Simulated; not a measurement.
All-electron atom: Re17+ in [Kr] 4d10 4f12. All-electron calculation, scalar-relativistic Kohn-Sham, r2SCAN, spin-polarised, spherical densities, finite nucleus; open shells are filled with parallel spins first (spin-orbit coupling, left out, can overturn this in heavy ions); meta-GGA in the generalised Kohn-Sham scheme; Fermi nuclear charge, rms radius 5.3698 fm. Program: a radial shooting solver on a logarithmic mesh with Libxc functionals.

Normalised radial functions P(r) = r R(r), r in bohr:

r	4p up	4f up
0.001106	0.0057	0.0000
0.001417	0.0086	0.0000
0.001816	0.0129	0.0000
0.002346	0.0198	0.0000
0.003006	0.0298	0.0000
0.003852	0.0448	0.0000
0.004976	0.0677	0.0000
0.006377	0.1002	0.0000
0.008171	0.1464	0.0000
0.01056	0.2127	0.0001
0.01353	0.2980	0.0003
0.01733	0.4036	0.0008
0.02239	0.5256	0.0019
0.02869	0.6348	0.0045
0.03677	0.6948	0.0105
0.0475	0.6437	0.0241
0.06086	0.4230	0.0517
0.07799	0.0131	0.1056
0.1007	-0.5246	0.2074
0.1291	-0.9350	0.3705
0.1654	-0.9409	0.6073
0.2137	-0.3449	0.9109
0.2739	0.6301	1.2029
0.3509	1.4755	1.4012
0.4533	1.7091	1.4135
0.5809	1.3068	1.2168
0.7444	0.6927	0.8786
0.9616	0.2353	0.4987
1.232	0.0504	0.2143
1.579	0.0059	0.0622

4p up: eigenvalue -828.72 eV, 2 radial nodes at r = 0.0785, 0.235 bohr, <r> = 0.462 bohr, 90 % of the charge inside 0.669 bohr. 4f up: eigenvalue -409.56 eV, 0 radial nodes, <r> = 0.514 bohr, 90 % of the charge inside 0.808 bohr.

Time and hardware: the calculation behind this took 0.26 s on one thread (processor not recorded).
